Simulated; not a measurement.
Cm XV, configuration [Hg] 5f1 6p1 (the NIST ground configuration). Calculated with a radial shooting solver on a logarithmic mesh with Libxc functionals: scalar-relativistic Kohn-Sham, PBE, spin-unpolarised, spherical densities, point nucleus.

Normalised radial functions P(r) = r R(r), r in bohr:

r,4f,6s
0.0005213,0.0000,0.0635
0.0007966,0.0000,0.0831
0.001227,0.0000,0.1070
0.001875,0.0000,0.1330
0.002865,0.0000,0.1573
0.004378,0.0000,0.1705
0.006744,0.0001,0.1555
0.01031,0.0005,0.0906
0.01575,0.0025,-0.0367
0.02426,0.0109,-0.1945
0.03706,0.0430,-0.2458
0.05664,0.1507,-0.0336
0.08654,0.4422,0.3120
0.1333,1.0267,0.1815
0.2037,1.6762,-0.4243
0.3113,1.7767,-0.1441
0.4794,1.0724,0.6936
0.7326,0.3179,-0.1562
1.119,0.0349,-1.1619
1.711,0.0009,-0.5574
2.635,0.0000,-0.0472
4.026,0.0000,-0.0004

4f: eigenvalue -722.05 eV, 0 radial nodes, <r> = 0.326 bohr, 90 % of the charge inside 0.502 bohr. 6s: eigenvalue -267.91 eV, 5 radial nodes at r = 0.0142, 0.0590, 0.152, 0.331, 0.701 bohr, <r> = 1.17 bohr, 90 % of the charge inside 1.62 bohr.

Run time: the run behind this took 0.23 s (wall time) on one thread (processor not recorded).
